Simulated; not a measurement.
Nudged elastic band run: Si20H10CO

Input file:

```yaml
crystal:
  lattice:
    - [7.67918, 0.0, 0.0]
    - [0.0, 7.67918, 0.0]
    - [0.0, 0.0, 20.254362]
  atoms:
    - { symbol: H, position: [0.409392, 0.0, 0.0493721] }
    - { symbol: H, position: [0.090608, 0.0, 0.0493721] }
    - { symbol: H, position: [0.909392, 0.0, 0.0493721] }
    - { symbol: H, position: [0.590608, 0.0, 0.0493721] }
    - { symbol: H, position: [0.409392, 0.5, 0.0493721] }
    - { symbol: H, position: [0.090608, 0.5, 0.0493721] }
    - { symbol: H, position: [0.909392, 0.5, 0.0493721] }
    - { symbol: H, position: [0.590608, 0.5, 0.0493721] }
    - { symbol: Si, position: [0.25, 0.0, 0.0921036] }
    - { symbol: Si, position: [0.75, 0.0, 0.0921036] }
    - { symbol: Si, position: [0.25, 0.5, 0.0921036] }
    - { symbol: Si, position: [0.75, 0.5, 0.0921036] }
    - { symbol: Si, position: [0.2587133, 0.25125164, 0.1549844] }
    - { symbol: Si, position: [0.76468747, 0.24830205, 0.15648425] }
    - { symbol: Si, position: [0.24446143, 0.75088012, 0.16126595] }
    - { symbol: Si, position: [0.74480894, 0.74948667, 0.16003234] }
    - { symbol: Si, position: [0.01552318, 0.25325621, 0.22478158] }
    - { symbol: Si, position: [0.50996186, 0.25290966, 0.21797772] }
    - { symbol: Si, position: [-0.00925044, 0.75303098, 0.22977387] }
    - { symbol: Si, position: [0.49518304, 0.75041964, 0.22894203] }
    - { symbol: Si, position: [-0.05094625, 0.00202013, 0.29836333] }
    - { symbol: Si, position: [0.49336902, 0.01433355, 0.28859542] }
    - { symbol: Si, position: [-0.01271216, 0.49679176, 0.294778] }
    - { symbol: Si, position: [0.49959351, 0.48870081, 0.29097] }
    - { symbol: Si, position: [0.21809224, 0.11268892, 0.32055774] }
    - { symbol: Si, position: [0.71642996, 0.08227121, 0.36863343] }
    - { symbol: Si, position: [0.24315276, 0.41288481, 0.34796658] }
    - { symbol: Si, position: [0.74084341, 0.39650004, 0.35300124] }
    - { symbol: H, position: [0.25540511, 0.44365274, 0.42119801] }
    - { symbol: H, position: [0.73995997, 0.48079051, 0.42023839] }
    - { symbol: C, position: [0.97506788, 0.76858274, 0.40370984] }
    - { symbol: O, position: [1.02447587, 0.76841367, 0.45680263] }
basis:
  ecutwfc: 420.0
kpoints:
  mp_grid: { grid: [2, 2, 1] }
hamiltonian:
  xc: pbesol
  pseudopotentials: { kind: paw, paw: { folder: soft_1 } }
scf:
  occupations: { method: gaussian, width: 0.05 }
  lower_state_search: "off"
neb:
  images: 7
  f_tol: 0.03
  initial_path: idpp
  max_iterations: 44
  constraints: [{ sites: [0, 1, 2, 3, 4, 5, 6, 7, 8, 9, 10, 11] }]
  final_atoms:
    - { symbol: H, position: [0.40939201, 0.0, 0.04937208] }
    - { symbol: H, position: [0.09060797, 0.0, 0.04937208] }
    - { symbol: H, position: [0.90939198, 0.0, 0.04937208] }
    - { symbol: H, position: [0.59060795, 0.0, 0.04937208] }
    - { symbol: H, position: [0.40939201, 0.49999998, 0.04937208] }
    - { symbol: H, position: [0.09060797, 0.49999998, 0.04937208] }
    - { symbol: H, position: [0.90939198, 0.49999998, 0.04937208] }
    - { symbol: H, position: [0.59060795, 0.49999998, 0.04937208] }
    - { symbol: Si, position: [0.24999999, 0.0, 0.09210362] }
    - { symbol: Si, position: [0.74999997, 0.0, 0.09210362] }
    - { symbol: Si, position: [0.24999999, 0.49999998, 0.09210362] }
    - { symbol: Si, position: [0.74999997, 0.49999998, 0.09210362] }
    - { symbol: Si, position: [0.23529306, 0.24830716, 0.15651491] }
    - { symbol: Si, position: [0.74116672, 0.25124348, 0.15500235] }
    - { symbol: Si, position: [0.25526651, 0.74949396, 0.16006498] }
    - { symbol: Si, position: [0.75544991, 0.75084016, 0.16123212] }
    - { symbol: Si, position: [-0.01563811, 0.25345254, 0.22477694] }
    - { symbol: Si, position: [0.48998637, 0.25296477, 0.2180294] }
    - { symbol: Si, position: [0.00914242, 0.75311802, 0.22970929] }
    - { symbol: Si, position: [0.50489703, 0.75031444, 0.22897231] }
    - { symbol: Si, position: [0.05113334, 0.00196446, 0.29837663] }
    - { symbol: Si, position: [0.50675869, 0.01427041, 0.28853953] }
    - { symbol: Si, position: [0.01264144, 0.49700623, 0.29474509] }
    - { symbol: Si, position: [0.50010203, 0.48871896, 0.29105684] }
    - { symbol: Si, position: [0.28382492, 0.08249076, 0.36857152] }
    - { symbol: Si, position: [0.7820339, 0.11292498, 0.3203294] }
    - { symbol: Si, position: [0.25882246, 0.39671435, 0.3531154] }
    - { symbol: Si, position: [0.75678568, 0.41303035, 0.34791217] }
    - { symbol: H, position: [0.25943283, 0.48140308, 0.42021912] }
    - { symbol: H, position: [0.74514277, 0.44325142, 0.42116563] }
    - { symbol: C, position: [1.02271747, 0.76996029, 0.40344933] }
    - { symbol: O, position: [0.97074462, 0.76964365, 0.45618785] }
  order_check: true
```

Launched with:

```bash
$ dft run input.yaml --threads 2 --pin off --max-ram 5120MiB --backend cpu --events-out ev --progress --plain --runs-dir out
```

Output, in part (warnings, iteration lines):

```
NEB end point (image 0): max|allowed force component| = 2.045e-2 eV/Å (the criterion of neb.relax_end_points is 1.000e-2)
NEB end point (image 8): max|allowed force component| = 2.876e-2 eV/Å (the criterion of neb.relax_end_points is 1.000e-2)
NEB iter   1: max|band force component| = 9.752e-1 eV/Å  barrier→ = 0.3140 eV  barrier← = 0.3138 eV  Δτ_max = 0.1523 Å  (122 SCF iters)
NEB iter   2: max|band force component| = 3.179e-1 eV/Å  barrier→ = 0.2206 eV  barrier← = 0.2203 eV  CI = image 4  Δτ_max = 0.1989 Å  (73 SCF iters)
NEB iter   3: max|band force component| = 5.206e-1 eV/Å  barrier→ = 0.2101 eV  barrier← = 0.2099 eV  CI = image 4  Δτ_max = 0.1020 Å  (70 SCF iters)
NEB iter   4: max|band force component| = 2.075e-1 eV/Å  barrier→ = 0.1997 eV  barrier← = 0.1994 eV  CI = image 4  Δτ_max = 0.0768 Å  (66 SCF iters)
NEB iter   5: max|band force component| = 1.242e-1 eV/Å  barrier→ = 0.1961 eV  barrier← = 0.1959 eV  CI = image 4  Δτ_max = 0.0762 Å  (61 SCF iters)
NEB iter   6: max|band force component| = 1.097e-1 eV/Å  barrier→ = 0.1947 eV  barrier← = 0.1945 eV  CI = image 4  Δτ_max = 0.0398 Å  (64 SCF iters)
NEB iter   7: max|band force component| = 4.848e-2 eV/Å  barrier→ = 0.1940 eV  barrier← = 0.1938 eV  CI = image 4  Δτ_max = 0.0389 Å  (60 SCF iters)
NEB iter   8: max|band force component| = 3.903e-2 eV/Å  barrier→ = 0.1936 eV  barrier← = 0.1933 eV  CI = image 4  Δτ_max = 0.0361 Å  (57 SCF iters)
NEB iter   9: max|band force component| = 2.136e-2 eV/Å  barrier→ = 0.1934 eV  barrier← = 0.1932 eV  CI = image 4  CI's point: of a kind that is not told: the force calls were inconclusive, a negative curvature could not be distinguished from the path's own, the only one lies far off the path, or fixed occupations may fill a level only in part  Δτ_max = 0.0000 Å  (428 SCF iters)
```

It converged. By the program's own check the climbing image is of a kind that is not told: the force calls were inconclusive, a negative curvature could not be distinguished from the path's own, the only one lies far off the path, or fixed occupations may fill a level only in part (lowest curvatures found: -1.41 and 0.06 eV/Å²). Limits of this set-up: coarse k mesh, thin slab, slab without dipole correction, no dispersion correction for a molecule that may bind weakly, PAW files made for another functional.

Final band:

| image | path coordinate (Å) | energy (eV) |
| --- | --- | --- |
| 0 | 0.00 | 0.000 |
| 1 | 0.35 | 0.009 |
| 2 | 0.70 | 0.042 |
| 3 | 1.05 | 0.131 |
| 4 | 1.39 | 0.193 |
| 5 | 1.75 | 0.130 |
| 6 | 2.10 | 0.041 |
| 7 | 2.45 | 0.008 |
| 8 | 2.80 | 0.000 |

Run time: 12 min on 2 threads of Intel(R) Xeon(R) 6975P-C (Granite Rapids), on a shared host, peak memory 3.2 GiB.
